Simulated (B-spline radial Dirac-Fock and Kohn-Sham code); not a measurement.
## Scattering functions of Am

System: atomic americium, [Rn] 5f6 7s2 7p1 (an excited configuration).

Input of the calculation (task.json; shells as n, l, electrons):

```json
{"items": [{
  "Z": 95,
  "q": 0,
  "cfg": [[1, 0, 2], [2, 0, 2], [2, 1, 6], [3, 0, 2], [3, 1, 6], [3, 2, 10], [4, 0, 2], [4, 1, 6], [4, 2, 10], [4, 3, 14], [5, 0, 2], [5, 1, 6], [5, 2, 10], [5, 3, 6], [6, 0, 2], [6, 1, 6], [7, 0, 2], [7, 1, 1]],
  "A": 243,
  "rrms": 5.9048,
  "do": ["scatter"],
  "s": [0.0, 0.05, 0.1, 0.15, 0.2, 0.25, 0.3, 0.35, 0.4, 0.45, 0.5, 0.6, 0.7, 0.8, 0.9, 1.0, 1.1, 1.2, 1.4, 1.6, 1.8, 2.0, 2.5, 3.0, 3.5, 4.0, 5.0, 6.0],
  "pz": [0, 0.1, 0.2, 0.3, 0.4, 0.5, 0.6, 0.8, 1.0, 1.2, 1.4, 1.6, 1.8, 2.0, 2.5, 3.0, 4.0, 5.0, 7.0, 10.0, 15.0, 20.0, 30.0, 40.0, 60.0, 100.0],
  "hv_scatter": [2000, 10000, 17479.3, 20000, 30000, 50000, 100000, 200000]
}]}
```

Launch: `python xray_run.py task.json out`

Model: relativistic Hartree-Fock (Dirac-Fock) wave functions, averaged over the configuration. Program: a B-spline atomic structure program. f₀ is the Fourier transform of the spherical electron density, S the Waller-Hartree incoherent function, and s = sin θ/λ.

| s (Å⁻¹) | f₀ | S |
| --- | --- | --- |
| 0 | 95.000 | 0.000 |
| 0.05 | 93.034 | 2.411 |
| 0.1 | 88.979 | 6.153 |
| 0.15 | 84.575 | 9.550 |
| 0.2 | 80.083 | 12.679 |
| 0.25 | 75.585 | 15.559 |
| 0.3 | 71.242 | 18.277 |
| 0.35 | 67.195 | 20.880 |
| 0.4 | 63.506 | 23.329 |
| 0.45 | 60.171 | 25.597 |
| 0.5 | 57.149 | 27.705 |
| 0.6 | 51.860 | 31.609 |
| 0.7 | 47.337 | 35.240 |
| 0.8 | 43.408 | 38.618 |
| 0.9 | 39.975 | 41.748 |
| 1 | 36.955 | 44.642 |
| 1.1 | 34.268 | 47.284 |
| 1.2 | 31.845 | 49.658 |
| 1.4 | 27.597 | 53.668 |
| 1.6 | 24.000 | 56.971 |
| 1.8 | 21.017 | 59.876 |
| 2 | 18.640 | 62.536 |
| 2.5 | 14.861 | 68.406 |
| 3 | 12.733 | 73.169 |
| 3.5 | 11.008 | 76.782 |
| 4 | 9.374 | 79.485 |
| 5 | 6.798 | 83.293 |
| 6 | 5.387 | 85.932 |

f₀ starts at the number of electrons, 95, and has fallen to half at s ≈ 0.70 Å⁻¹. The sum of ⟨r²⟩ over the electrons is 121.1 bohr². It fixes the forward electron scattering factor, f_e(0) = (a₀/3)Σ⟨r²⟩ = 21.363 Å.
